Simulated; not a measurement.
Isolated molecules relaxed with PBE0-D4/def2-TZVP; ΔE leaves out vibrations. CBS: MP2 limit from def2 TZ/QZ plus the TZ coupled-cluster correction, frozen cores. For Ge outer-core shells are correlated without core-valence functions, which leaves a few kJ/mol of doubt a bond. Scalar relativity is left out up to krypton. Each species was taken in one conformer, which may not be the lowest.

Reaction (formal exchange of groups at the Si–O bond): `[CH3][Ge][O][SiH3]` + `FCSS` → `FC([SiH3])SS` + `[CH3][Ge][OH]`

| species | HF/def2-TZVPP energy (Eh) |
| --- | --- |
| `[CH3][Ge][O][SiH3]` | -2480.63879 |
| `FCSS` | -934.19054 |
| `FC([SiH3])SS` | -1224.28717 |
| `[CH3][Ge][OH]` | -2190.48520 |

Work out ΔE.

ΔE = (-1224.28717) + (-2190.48520) − (-2480.63879) − (-934.19054) = 0.05696 Eh = +149.5 kJ/mol. CCSD(T)/CBS gives +115.5 kJ/mol.

Largest T1 diagnostic among the species: 0.014.

The D4 term adds −6.1 kJ/mol with B3LYP and −3.2 kJ/mol with PBE0; it sums over pairs of atoms, weighted by their polarisabilities, and B3LYP, whose exchange is more repulsive, gets the larger term. From PBE to PBE0 (25 % exact exchange), in def2-TZVPP and without D4, ΔE moves by +9.3 kJ/mol.

B3LYP here is the variant with VWN-RPA as its local correlation; programs differ in this.

Wall times of runs on species here (7 to 10 atoms): PBE0-D4/def2-TZVPP single point (4 runs), 2.4 to 6.5 s each on 2 to 4 threads; PBE0-D4/def2-TZVP vibrational analysis (3 runs), 75 s to 7.9 min each on 2 threads. The processor was Arm Neoverse V2 (where recorded). Some hosts were shared with other jobs. The program was a development build.
